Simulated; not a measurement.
Consider the cleavage of the B–Si bond: `BS[SiH2]BC` + `N[SiH3]` → `CBN[SiH3]` + `BS[SiH3]`.

Gas-phase electronic energies from the program, PBE0-D4/def2-TZVP geometries. CCSD(T)/CBS is the MP2 limit (def2-TZVPP, def2-QZVPP) plus CCSD(T) − MP2 in def2-TZVPP, frozen cores. This one scheme is used for every species. DFT in def2-TZVPP. B3LYP here is the variant with VWN-RPA as its local correlation; programs differ in this. Each species was taken in one conformer, which may not be the lowest.

```tsv
level	ΔE (kcal/mol)	difference from CCSD(T)/CBS
PBE-D4	-33.8	2.4
r2SCAN-D4	-35.6	0.6
PBE0-D4	-34.7	1.5
B3LYP-D4	-36.3	-0.1
ωB97M-V	-37.2	-1.0
PBE	-34.1	2.1
PBE0	-35.0	1.2
B3LYP	-36.6	-0.4
MP2/def2-TZVPP	-37.8	-1.6
CCSD(T)/def2-TZVPP	-36.8	-0.6
CCSD(T)/CBS	-36.2	0
```

Largest T1 diagnostic among the species: 0.014.

From PBE to PBE0 (25 % exact exchange), in def2-TZVPP and without D4, ΔE moves by −0.9 kcal/mol.

CCSD(T)/CBS has its own doubt, a few kJ/mol and more with outer-core shells, so smaller differences from it don't rank the levels.

Wall-clock times of runs on species here (7 to 13 atoms): PBE-D4/def2-TZVPP single point (4 runs), 0.65 to 5.5 s each; CCSD(T)/def2-TZVPP single point (4 runs), 3.6 s to 7.4 min each. They ran on 2 to 4 threads of various Arm Neoverse processors. The hosts were shared with other jobs. The program was a development build.
